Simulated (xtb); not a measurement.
xtb input:

```bash
xtb mol.xyz --gfnff --opt tight --chrg 0 --uhf 0
```
mol.xyz:
```
3

Si     0.11510909     0.00000000    -1.55811833
C     -0.53717574     0.00000000     0.00000000
Si     0.11510909     0.00000000     1.55811833
```

### Question
Which total energy does the run end on?

### Answer
-0.33176 Eh (GFN-FF).
